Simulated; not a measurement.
Program: an electronic-structure code.

Input:

```yaml
crystal:
  lattice:
    - [5.769991, 0.0, 0.0]
    - [2.884996, 4.996959, 0.0]
    - [0.0, 0.0, 17.711178]
  atoms:
    - { symbol: Au, position: [0.1666667, 0.1666667, 0.0564615] }
    - { symbol: Au, position: [0.6666667, 0.1666667, 0.0564615] }
    - { symbol: Au, position: [0.1666667, 0.6666667, 0.0564615] }
    - { symbol: Au, position: [0.6666667, 0.6666667, 0.0564615] }
    - { symbol: Au, position: [-0.14759372, 0.37101854, 0.20831964] }
    - { symbol: Au, position: [0.35147465, 0.36338414, 0.20685152] }
    - { symbol: Au, position: [-0.1473104, 0.8890002, 0.21235946] }
    - { symbol: Au, position: [0.35901499, 0.87260401, 0.23609236] }
    - { symbol: Au, position: [-0.15492279, 0.23863276, 0.45642286] }
    - { symbol: Au, position: [0.33092526, 0.26401599, 0.42989016] }
    - { symbol: Au, position: [-0.11373031, 0.58443196, 0.33611629] }
    - { symbol: Au, position: [0.37206049, 0.72552617, 0.43151468] }
    - { symbol: Cu, position: [0.86740544, 0.77485416, 0.46214381] }
basis:
  ecutwfc: 420.0
kpoints:
  mp_grid: { grid: [3, 3, 1] }
hamiltonian:
  xc: pbe
  pseudopotentials: { kind: paw, paw: { folder: soft_1 } }
scf:
  occupations: { method: fermi_dirac, width: 0.05 }
  lower_state_search: "off"
  max_iter: 69
md:
  timestep: 3
  n_steps: 25
  ensemble: nvt_langevin
  temperature: 750.0
  initial_velocities: maxwell_boltzmann
  seed: 962405
  constraints: [{ sites: [0, 1, 2, 3] }]
  temperature_schedule: [{ n_steps: 500, end_temperature: 100.0 }]
```

Launched with:

```bash
$ dft run input.yaml --threads 4 --pin off --max-ram 10240MiB --backend cpu --events-out ev --progress --plain --runs-dir out
```

What does the program answer?

The program refused the input.

```
Error: invalid value for `md.temperature_schedule`: takes 500 steps (the sum of its n_steps), more than the run's md.n_steps: 25 — raise that, or shorten the schedule
```

The PBE dynamics run behind this (13 atoms in its input) lasted 0.05 s of wall time on 4 threads of Arm Neoverse V2, with a peak memory of 0.09 GiB. The host was shared with other jobs. The program was a development build.
